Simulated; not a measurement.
trans-PtMe2(CNMe)2 (C6H12N2Pt), 21 atoms. Hardware: 4 threads of Arm Neoverse V2 on a shared host.

In the def2 sets Pt takes a core potential; there is no spin–orbit coupling. Correlated methods freeze 8 core orbitals; core or outer-core shells of Pt are correlated, in sets that lack core-valence functions.

Question: How many basis functions does each of these runs have, and roughly what does it cost? r2SCAN-D4/def2-TZVPD, charge 0 singlet, energy, from earlier orbitals; PBE-D4/def2-TZVP, charge 0 singlet, energy, from earlier orbitals; RPA@PBE/def2-TZVP, charge 0 singlet, energy, from earlier orbitals; PBE-D4/def2-TZVP, charge 0 unrestricted singlet, energy, from earlier orbitals; PBE0-D4/def2-SVP, charge 0 singlet, relaxation, 6 steps; PBE-D4/def2-SVP, charge 0 triplet, energy with a search over starts; r2SCAN-D4/def2-TZVPD, charge -1 doublet at the geometry of the charge 0 singlet, energy, from earlier orbitals; PBE-D4/def2-TZVP, charge 0 triplet, energy, from earlier orbitals; PBE-D4/def2-TZVP, charge 1 doublet at the geometry of the charge 0 singlet, energy, from earlier orbitals; CAM-B3LYP-D4/def2-TZVP, charge 0 triplet, energy, from earlier orbitals; CAM-B3LYP-D4/def2-TZVP, charge 0 singlet, energy, from earlier orbitals; PBE-D4/def2-SVP, charge 0 singlet, energy, from earlier orbitals.

Answer: Other jobs shared the machine, so times can vary by a factor of up to 3. A dash marks memory too small to be measured apart from the calling script's.

```csv
run,functions,fitting or Cholesky vectors,wall time,peak host memory (GiB)
"PBE-D4/def2-SVP, charge 0 singlet, energy, from earlier orbitals",204,2321,2.7 s,–
"PBE-D4/def2-TZVP, charge 0 singlet, energy, from earlier orbitals",360,2314,4.6 s,–
"PBE-D4/def2-SVP, charge 0 triplet, energy with a search over starts",204,2321,6.5 s,–
"PBE-D4/def2-TZVP, charge 0 unrestricted singlet, energy, from earlier orbitals",360,2314,8.5 s,–
"PBE-D4/def2-TZVP, charge 0 triplet, energy, from earlier orbitals",360,2314,9 s,0.74
"CAM-B3LYP-D4/def2-TZVP, charge 0 singlet, energy, from earlier orbitals",360,2332,10 s,1.8
"PBE-D4/def2-TZVP, charge 1 doublet at the geometry of the charge 0 singlet, energy, from earlier orbitals",360,2314,11 s,–
"r2SCAN-D4/def2-TZVPD, charge 0 singlet, energy, from earlier orbitals",447,2391,15 s,1
"RPA@PBE/def2-TZVP, charge 0 singlet, energy, from earlier orbitals",360,2551,22 s,1.6
"PBE0-D4/def2-SVP, charge 0 singlet, relaxation, 6 steps",204,2340,28 s,–
"CAM-B3LYP-D4/def2-TZVP, charge 0 triplet, energy, from earlier orbitals",360,2332,31 s,1.9
"r2SCAN-D4/def2-TZVPD, charge -1 doublet at the geometry of the charge 0 singlet, energy, from earlier orbitals",447,2391,3.1 min,3
```
